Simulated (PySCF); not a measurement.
Isomers of C4H12OSi2, mass 132.043 u with the commonest isotopes. The calculation used B3LYP/def2-SVPD in PySCF (dipole) on a GFN2-xTB geometry, gas phase. One conformer each, none proved a minimum here; rigid rotors.

Problem. Order these by out-of-plane moment Σ m c² = (Ia + Ib − Ic)/2, smallest first.
A. `[CH3:1][SiH2:2][SiH2:3][CH2:4][CH2:5][CH:6]=[O:7]` with C1–Si2–Si3–C4 -177°, Si2–Si3–C4–C5 -172°, Si3–C4–C5–C6 70°, C4–C5–C6–O7 0°
B. `[CH3:1][SiH:2]([CH3:3])[SiH2:4][CH2:5][CH:6]=[O:7]` with C1–Si2–Si4–C5 -82°, Si2–Si4–C5–C6 64°, Si4–C5–C6–O7 -81°
C. `[O:1]=[CH:2][CH2:3][CH2:4][SiH2:5][CH2:6][SiH3:7]` with O1–C2–C3–C4 21°, C2–C3–C4–Si5 -46°, C3–C4–Si5–C6 -41°, C4–Si5–C6–Si7 175°
D. `[CH3:1][C@H:2]([OH:3])[CH:4]1[SiH2:5][CH2:6][SiH2:7]1` with C1–C2–O3–H -64°, C1–C2–C4–Si5 178°

Solution. D (18.77 u·Å²), B (31.38 u·Å²), A (43.00 u·Å²), C (47.16 u·Å²).

Problem. Order these by rotational constant B, smallest first.
A. `[CH3:1][C@H:2]([OH:3])[CH:4]1[SiH2:5][CH2:6][SiH2:7]1` with C1–C2–O3–H -64°, C1–C2–C4–Si5 178°
B. `[O:1]=[CH:2][CH2:3][CH2:4][SiH2:5][CH2:6][SiH3:7]` with O1–C2–C3–C4 21°, C2–C3–C4–Si5 -46°, C3–C4–Si5–C6 -41°, C4–Si5–C6–Si7 175°
C. `[CH3:1][SiH:2]([CH3:3])[SiH2:4][CH2:5][CH:6]=[O:7]` with C1–Si2–Si4–C5 -82°, Si2–Si4–C5–C6 64°, Si4–C5–C6–O7 -81°
D. `[CH3:1][SiH2:2][SiH2:3][CH2:4][CH2:5][CH:6]=[O:7]` with C1–Si2–Si3–C4 -177°, Si2–Si3–C4–C5 -172°, Si3–C4–C5–C6 70°, C4–C5–C6–O7 0°

Solution. D (686.9 MHz), B (944.0 MHz), C (1129 MHz), A (1354 MHz).

Problem. Order these by dipole moment, smallest first.
A. `[CH3:1][C@H:2]([OH:3])[CH:4]1[SiH2:5][CH2:6][SiH2:7]1` with C1–C2–O3–H -64°, C1–C2–C4–Si5 178°
B. `[CH3:1][SiH2:2][SiH2:3][CH2:4][CH2:5][CH:6]=[O:7]` with C1–Si2–Si3–C4 -177°, Si2–Si3–C4–C5 -172°, Si3–C4–C5–C6 70°, C4–C5–C6–O7 0°
C. `[CH3:1][SiH:2]([CH3:3])[SiH2:4][CH2:5][CH:6]=[O:7]` with C1–Si2–Si4–C5 -82°, Si2–Si4–C5–C6 64°, Si4–C5–C6–O7 -81°
D. `[O:1]=[CH:2][CH2:3][CH2:4][SiH2:5][CH2:6][SiH3:7]` with O1–C2–C3–C4 21°, C2–C3–C4–Si5 -46°, C3–C4–Si5–C6 -41°, C4–Si5–C6–Si7 175°

Solution. A (1.55 D), C (2.19 D), B (2.42 D), D (3.72 D).

```json
{"SMILES": "C[SiH2][SiH2]CCC=O", "point group": "C1", "Ia (u·Å²)": "123.52", "Ib (u·Å²)": "735.74", "Ic (u·Å²)": "773.27", "κ": "-0.98", "μa (D)": "0.78", "μb (D)": "2.12", "μc (D)": "0.85"}
{"SMILES": "C[C@H](O)C1[SiH2]C[SiH2]1", "point group": "C1", "Ia (u·Å²)": "196.00", "Ib (u·Å²)": "373.17", "Ic (u·Å²)": "531.63", "κ": "-0.50", "μa (D)": "0.45", "μb (D)": "0.97", "μc (D)": "1.13"}
{"SMILES": "O=CCC[SiH2]C[SiH3]", "point group": "C1", "Ia (u·Å²)": "167.25", "Ib (u·Å²)": "535.33", "Ic (u·Å²)": "608.27", "κ": "-0.90", "μa (D)": "2.94", "μb (D)": "0.05", "μc (D)": "2.28"}
{"SMILES": "C[SiH](C)[SiH2]CC=O", "point group": "C1", "Ia (u·Å²)": "203.18", "Ib (u·Å²)": "447.68", "Ic (u·Å²)": "588.10", "κ": "-0.67", "μa (D)": "0.35", "μb (D)": "2.07", "μc (D)": "0.64"}
```

Time and hardware: 4 timed runs behind this (TDDFT B3LYP/def2-SVPD; inputs of 19 atoms) took 1.7 min of wall time each, on one thread of Arm Neoverse N1. The hosts were shared with other jobs, which can slow a run.
